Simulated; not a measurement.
A set of 12 reactions (redistribution), with CCSD(T)/CBS values in kJ/mol:

```json
{"reaction": "`[CH3][Hf]12345678([F])([C@H]9[C@@H]1[C@@H]2[C@@H]3[C@H]94)[C@H]1[C@@H]5[C@@H]6[C@@H]7[C@H]18` + `NB(F)[SiH2]Cl` → `[F][Hf]12345678([Cl])([C@H]9[C@@H]1[C@@H]2[C@@H]3[C@H]94)[C@H]1[C@@H]5[C@@H]6[C@@H]7[C@H]18` + `C[SiH2]B(N)F`", "ΔE": "-95.3"}
{"reaction": "`[CH3][InH][SeH]` + `O[Si](O)(F)C[SiH2]Cl` → `[CH3][In]([F])[SeH]` + `O[SiH](O)C[SiH2]Cl`", "ΔE": "86.6"}
{"reaction": "`C/C=C/[SiH2][SiH3]` + `[AlH2][NH][SiH2][SiH3]` → `[SiH3][SiH2][SiH2][SiH3]` + `C/C=C\\[NH][AlH2]`", "ΔE": "79.8"}
{"reaction": "`[CH3][InH][SeH]` + `CC(=N)C[SiH3]` → `CC(=N)[SeH]` + `[CH3][InH][CH2][SiH3]`", "ΔE": "131.1"}
{"reaction": "`C#[C][Zr]([Cl])([Cl])[C]#C` + `C#C[Si](Cl)(Cl)Cl` → `C#[C][Zr]([Cl])([Cl])[Cl]` + `C#C[Si](Cl)(Cl)C#C`", "ΔE": "-79.0"}
{"reaction": "`C/C=C/[SiH2][SiH3]` + `C=C([SiH3])C[SiH3]` → `C=C([SiH3])[SiH2][SiH3]` + `C/C=C\\C[SiH3]`", "ΔE": "-1.7"}
{"reaction": "`[OH][Zr]12345678([OH])([C@H]9[C@@H]1[C@@H]2[C@@H]3[C@H]94)[C@H]1[C@@H]5[C@@H]6[C@@H]7[C@H]18` + `F[CH2][SnH2][SH]` → `[OH][Zr]12345678([F])([C@H]9[C@@H]1[C@@H]2[C@@H]3[C@H]94)[C@H]1[C@@H]5[C@@H]6[C@@H]7[C@H]18` + `O[CH2][SnH2][SH]`", "ΔE": "-68.7"}
{"reaction": "`[CH3][InH][SeH]` + `BN=C` → `[CH3][InH2]` + `C=NB[SeH]`", "ΔE": "76.3"}
{"reaction": "`Cl[Si](Cl)([SeH])[SeH]` + `Cl[CH2][AlH][SeH]` → `Cl[Si]([SeH])([SeH])[SeH]` + `Cl[CH2][AlH][Cl]`", "ΔE": "-21.0"}
{"reaction": "`Cl[Si](Cl)([SeH])[SeH]` + `O[Si]1([SeH])CN1` → `Cl[Si]([SeH])([SeH])[SeH]` + `O[Si]1(Cl)CN1`", "ΔE": "-5.9"}
{"reaction": "`[CH3][InH][SeH]` + `C[SiH](O)[SiH3]` → `[CH3][InH][CH3]` + `O[SiH]([SiH3])[SeH]`", "ΔE": "76.8"}
{"reaction": "`C/C=C/[SiH2][SiH3]` + `O[SiH2]SC[SiH3]` → `O[SiH2]S[SiH2][SiH3]` + `C/C=C\\C[SiH3]`", "ΔE": "-84.9"}
```

Gas-phase electronic energies from the program, PBE0-D4/def2-TZVP geometries. CCSD(T)/CBS adds triple-zeta CCSD(T) − MP2 to the extrapolated MP2 energy (def2 sets, frozen cores). Double bonds are as drawn, so ΔE can hold a change between cis and trans. Functionals use def2-TZVPP. B3LYP here is the variant with VWN-RPA as its local correlation; programs differ in this. Elements past krypton have def2 core potentials. For Hf, In, Se, Sn, Zr outer-core shells are correlated without core-valence functions, which leaves a few kJ/mol of doubt a bond. Scalar relativity is left out up to krypton. Each species was taken in one conformer, which may not be the lowest. Close contacts that the SMILES don't draw, and that count in the energies: Al···Cl 2.46 Å in `Cl[CH2][AlH][Cl]`.

(1) Give the mean, mean absolute and largest difference (level minus CCSD(T)/CBS, kJ/mol) for: PBE-D4, r2SCAN-D4, B3LYP-D4, ωB97X-V, ωB97M-V, PBE, B3LYP, HF/def2-TZVPP, MP2/def2-TZVPP, SCS-MP2/def2-TZVPP, CCSD/def2-TZVPP, CCSD(T)/def2-TZVPP, MP2/def2-QZVPP, SCS-MP2/def2-QZVPP. (Estimate.)

The largest T1 diagnostic in the set is 0.016, for `BN=C` (customary mark 0.02).

CCSD(T)/CBS is a level of theory with its own doubt, and the functionals carry their triple-zeta basis error, so these figures describe this set and don't rank the functionals.

Results:

(1) The calculation gave: 
```json
{"level": "PBE-D4", "mean": "-4.9", "mean absolute": "5.5", "largest": "-29.6"}
{"level": "r2SCAN-D4", "mean": "-2.2", "mean absolute": "3.4", "largest": "-13.5"}
{"level": "B3LYP-D4", "mean": "-0.8", "mean absolute": "1.8", "largest": "-8.5"}
{"level": "ωB97X-V", "mean": "-0.7", "mean absolute": "2.6", "largest": "-7.2"}
{"level": "ωB97M-V", "mean": "0.6", "mean absolute": "2.0", "largest": "-5.9"}
{"level": "PBE", "mean": "-4.2", "mean absolute": "5.8", "largest": "-27.4"}
{"level": "B3LYP", "mean": "0.4", "mean absolute": "2.9", "largest": "5.1"}
{"level": "HF/def2-TZVPP", "mean": "6.3", "mean absolute": "9.1", "largest": "26.1"}
{"level": "MP2/def2-TZVPP", "mean": "-1.0", "mean absolute": "2.7", "largest": "-6.4"}
{"level": "SCS-MP2/def2-TZVPP", "mean": "0.2", "mean absolute": "2.6", "largest": "8.1"}
{"level": "CCSD/def2-TZVPP", "mean": "1.0", "mean absolute": "2.4", "largest": "9.4"}
{"level": "CCSD(T)/def2-TZVPP", "mean": "-0.3", "mean absolute": "2.4", "largest": "-6.3"}
{"level": "MP2/def2-QZVPP", "mean": "-0.8", "mean absolute": "1.8", "largest": "5.6"}
{"level": "SCS-MP2/def2-QZVPP", "mean": "0.3", "mean absolute": "1.7", "largest": "9.7"}
```

Wall times of runs on species here (7 to 26 atoms): PBE-D4/def2-TZVPP single point (40 runs), 1.2 to 6 s each on 2 to 11 threads, plus one NVIDIA H100 GPU for 7 of the runs; r2SCAN-D4/def2-TZVPP single point (40 runs), 2.3 to 13 s each on 2 to 11 threads, plus one NVIDIA H100 GPU for 7 of the runs; B97M-V/def2-TZVPP single point (22 runs), 3.3 to 17 s each on 2 to 11 threads, plus one NVIDIA H100 GPU for 4 of the runs; wB97M-V/def2-TZVPP single point (40 runs), 3.9 to 35 s each on 2 to 11 threads, plus one NVIDIA H100 GPU for 7 of the runs; PBE0-D4/def2-TZVP relaxation (40 runs), 8 to 79 s each on 2 to 11 threads, plus one NVIDIA H100 GPU for 8 of the runs; CCSD(T)/def2-TZVPP single point (40 runs), 6 s to 22 min each on 2 to 11 threads, plus one NVIDIA H100 GPU for 8 of the runs. They ran on various AMD EPYC, Arm Neoverse and Intel Xeon processors (where recorded). Some hosts and some GPUs were shared, so the times are rough. The program was a development build.
